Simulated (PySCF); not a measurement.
Isomers of C7H7NO2, one GFN2-xTB conformer each. Single-point energies are computed at PBE0/pcSseg-1 (PySCF, gas phase, no added dispersion term), electronic only.

Question: Rank them by PBE0/pcSseg-1 energy, lowest first (kJ/mol).
A. `[CH2:1]=[C:2]1[CH:3]=[C:4]1[NH:5][C:6](=[O:7])[CH2:8][CH:9]=[O:10]` with C3–C4–N5–C6 5°, C4–N5–C6–O7 0°, N5–C6–C8–C9 -53°, C6–C8–C9–O10 58°
B. `[CH3:1][O:2][C:3](=[O:4])[c:5]1[cH:6][cH:7][n:8][cH:9][cH:10]1` with C1–O2–C3–O4 0°, O2–C3–C5–C6 0°
C. `[CH3:1][O:2][C:3](=[O:4])[c:5]1[cH:6][cH:7][cH:8][cH:9][n:10]1` with C1–O2–C3–O4 0°, O2–C3–C5–C6 180°
D. `[CH3:1][C:2](=[O:3])[c:4]1[cH:5][n:6][cH:7][cH:8][c:9]1[OH:10]` with C1–C2–C4–C5 0°, C8–C9–O10–H 180°
E. `CC1=CC([N+](=O)[O-])=CC=C1` (3-nitrotoluene)

Answer: D (0.0), B (21.8), C (26.6), E (256.4), A (325.7).

As drawn, the lowest has an aromatic ring and an O–H bond, which the highest lacks; the highest has a three-membered ring, an N–H bond and a C(=O)–N unit, which the lowest lacks. Neighbours about 10 kJ/mol apart or less (COC(=O)c1ccncc1 and COC(=O)c1ccccn1) can change places with a better method, another conformer or zero-point energy. GFN2-xTB itself gives, in the same order: 0.0, 6.7, 12.7, 241.7, 328.1. Both levels put the same isomer lowest; measured from each level's own lowest isomer, the values differ by up to 15.1 kJ/mol (COC(=O)c1ccncc1: 6.7 against 21.8).

Which frontier levels, dipoles and rotational constants go with these structures?

```
                 SMILES  HOMO (eV, PBE0/pcSseg-1)  LUMO (eV)  dipole (D)       A, B, C (MHz)
        CC(=O)c1cnccc1O                     -7.60      -2.10        1.25   2309, 1244, 812.3
        COC(=O)c1ccncc1                     -7.62      -1.89        2.56  3675, 846.0, 690.7
        COC(=O)c1ccccn1                     -7.51      -1.65        1.74  3632, 874.6, 708.0
Cc1cccc([N+](=O)[O-])c1                     -7.82      -2.48        5.03  2710, 999.4, 733.4
     C=C1C=C1NC(=O)CC=O                     -5.78      -1.86        3.75  2467, 794.3, 617.4
```

Cost: 5 timed runs behind this (PBE0/pcSseg-1 NMR shielding; inputs of 17 atoms) took 31 to 51 s of wall time each (median 40 s), on one thread of Arm Neoverse V1 or Arm Neoverse V2 (where recorded). Some hosts were shared with other jobs.
